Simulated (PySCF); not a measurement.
Computed properties of Y2(mu-F)2(F)4 (F6Y2), SMILES [Y]([F])([F])[F].[F][Y]([F])[F] (of the two monomers; the molecule is their bridged dimer), neutral, multiplicity 1

Y2(mu-F)2(F)4 (F6Y2), SMILES [F][Y]([F])[F].[F][Y]([F])[F] (of the two monomers; the molecule is their bridged dimer), neutral, multiplicity 1. Geometry optimised at B3LYP-D3(BJ)/def2-SVP. The def2 effective core potentials stand for the cores of Y; spin–orbit coupling is left out. The values are those of a single conformer. All values are computed for the isolated molecule unless a solvent is named; none is compared with measurement here.

**Structure.** The optimised structure has D2h symmetry. All 18 harmonic modes at B3LYP-D3(BJ)/def2-SVP (PySCF) are real, so it is a minimum.

**Vibrations.** The strongest infrared lines (harmonic, unscaled, degenerate partners summed) lie at 634 cm⁻¹ (352 km/mol, F 74 %, Y 26 %), 447 cm⁻¹ (319 km/mol, F 83 %, Y 17 %), 604 cm⁻¹ (176 km/mol, F 90 %, Y 10 %). The softest mode is at 38 cm⁻¹ and the zero-point energy is 7.5 kcal/mol.

**Electronic structure.** r2SCAN/def2-TZVP (PySCF) places the frontier levels at -9.26 and -2.21 eV, a gap of 7.05 eV, and gives a dipole moment of 0.00 D. PBE/def2-TZVP (PySCF) at the same geometry gives -8.83 and -2.66 eV, so its gap is 0.88 eV narrower. An orbital gap is neither the optical nor the fundamental gap.

**Excitations.** TDA-M06-2X/def2-SVPD (PySCF) has S1 at 8.48 eV (146 nm, f = 0.000, dark); the most intense of the 6 singlets computed lies at 8.77 eV (f = 0.10). T1 (TDA) is at 8.43 eV, 0.05 eV under S1. TDA-PBE/def2-SVPD (PySCF) puts S1 at 6.26 eV. No vertical singlet excitation falls in the visible range (under 3.1 eV).
